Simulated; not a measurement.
`O=C[Te][SiH2][AlH2]` + `N=CO` → `N=C[O][AlH2]` + `O=C[Te][SiH3]`  (cleavage of the Al–Si bond)

Isolated molecules relaxed with PBE0-D4/def2-TZVP; ΔE leaves out vibrations. CCSD(T)/CBS is the MP2 limit (def2-TZVPP, def2-QZVPP) plus CCSD(T) − MP2 in def2-TZVPP, frozen cores. This one scheme is used for every species. DFT in def2-TZVPP. B3LYP here is the variant with VWN-RPA as its local correlation; programs differ in this. def2 core potentials past Kr. For Te outer-core shells are correlated without core-valence functions, which leaves a few kJ/mol of doubt a bond. One conformer a species, not always the lowest. Close contacts that the SMILES don't draw, and that count in the energies: Al···Te 2.86 Å in `O=C[Te][SiH2][AlH2]`.

Q: Is it downhill or uphill in electronic energy at CCSD(T)/CBS, and by how much? (Best estimate.)

A: The calculation gave: Downhill: ΔE = -0.92 eV.

Q: What do these levels give: PBE-D4, PBE0-D4, ωB97M-V, r2SCAN, B3LYP, HF/def2-TZVPP, SCS-MP2/def2-TZVPP, CCSD/def2-TZVPP, CCSD(T)/def2-TZVPP, HF/def2-QZVPP, SCS-MP2/def2-QZVPP, HF/CBS(def2)? (An estimate is asked.)

A: the program gave: PBE-D4 -0.65, PBE0-D4 -0.71, ωB97M-V -0.95, r2SCAN -0.85, B3LYP -1.09, HF/def2-TZVPP -1.38, SCS-MP2/def2-TZVPP -1.08, CCSD/def2-TZVPP -1.02, CCSD(T)/def2-TZVPP -0.95, HF/def2-QZVPP -1.41, SCS-MP2/def2-QZVPP -1.08, HF/CBS(def2) -1.41 eV.

Largest T1 diagnostic among the species: 0.016.

In def2-TZVPP, CCSD(T) changes the Hartree–Fock value by +0.43 eV (the triples alone add +0.07 eV) and MP2 changes it by +0.39 eV. From PBE to PBE0 (25 % exact exchange), in def2-TZVPP and without D4, ΔE moves by −0.06 eV.

Wall-clock times of runs on species here (6 to 10 atoms): PBE-D4/def2-TZVPP single point (4 runs), 0.9 to 3.1 s each on 2 to 4 threads; wB97M-V/def2-TZVPP single point (4 runs), 3.4 to 16 s each on 2 to 4 threads; PBE0-D4/def2-TZVP relaxation (4 runs), 8 s to 1.9 min each on 2 to 4 threads; CCSD(T)/def2-QZVPP single point, 9.2 min on 2 threads. They ran on Arm Neoverse V1 or Arm Neoverse V2. The hosts were shared, so the times are rough. The program was a development build.
